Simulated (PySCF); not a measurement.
## Unknown compound

An unknown has the formula C$_{4}$H$_{10}$Si$_{2}$. Its calculated NMR data are:

1H NMR (600 MHz, computed): δ 4.04 (d, 6H), 1.99 (s, 3H), 1.42 (sept, 1H).

13C{1H} NMR (computed): δ 83.3, 80.9, 5.1, -6.5.

Computational details: shieldings: GIAO PBE0/pcSseg-1, geometry from GFN2-xTB, in PySCF 2.14 (gas phase, relativity neglected, one conformer, averaged over atoms made equivalent by symmetry, fast rotation or ring inversion).

δ = σ(ref) − σ, references computed at the same level: 1H (σ = 31.72 ppm) and 13C (σ = 186.93 ppm) against TMS.

Task: Which candidate is it?
A. [SiH3]CC#CC[SiH3]
B. [SiH3]CC1=C[SiH2]C1
C. CC#CC([SiH3])[SiH3]
D. CC[SiH2]C#C[SiH3]
E. C=C[C@]1([SiH3])C[SiH2]1

Result: C. 

- The formula gives 2 degrees of unsaturation (no ring in the answer).
- 4 carbon signals for 4 carbons: no two carbons are equivalent.
- Carbon types of the structure: 2 × C, 1 × CH, 1 × CH3, leaving 6 H on heteroatoms.
- δC 83.3, 80.9: alkyne carbon; the triple bond shields along its axis, which puts it between sp3 and sp2 carbons.
- δC 5.1: propargylic methyl carbon; saturated and bonded to C and H only.
- δC -6.5: propargylic sp3 CH bonded to 2 Si; an electropositive neighbour leaves it electron-rich and shielded.
- δH 4.04: hydrogen on a silicon bonded to C.
- δH 1.99: hydrogen on a propargylic methyl carbon.

The others: [SiH3]CC#CC[SiH3] would give 2 carbon signals, not 4; C=C[C@]1([SiH3])C[SiH2]1 would give 8 signals for carbon-bound and other non-exchanging H, not 3; [SiH3]CC1=C[SiH2]C1 would give 5 signals for carbon-bound and other non-exchanging H, not 3; CC[SiH2]C#C[SiH3] would give 4 signals for carbon-bound and other non-exchanging H, not 3.

Shifts are as computed. Against solution values, carbons near 30 ppm lie about +3 ppm off and those near 130 ppm about +5 ppm. Of 1211 compounds with measured shifts, 218 miss one by over three times the rms of a fit or turn the order of signals round; such compounds aren't used in these exercises. No couplings were computed; multiplicities are counted from neighbouring protons, with m where these are inequivalent, close in shift, in a saturated or five-membered ring or joined by F or P, and br s for small geminal =CH2 splittings.

Run times: 5 timed runs behind this (PBE0/pcSseg-1 NMR shielding; inputs of 16 atoms) took 18 to 83 s of wall time each (median 50 s), on one thread of Arm Neoverse N1 or Intel Xeon at 2.5 GHz (where recorded). Some hosts were shared with other jobs, which can slow a run.
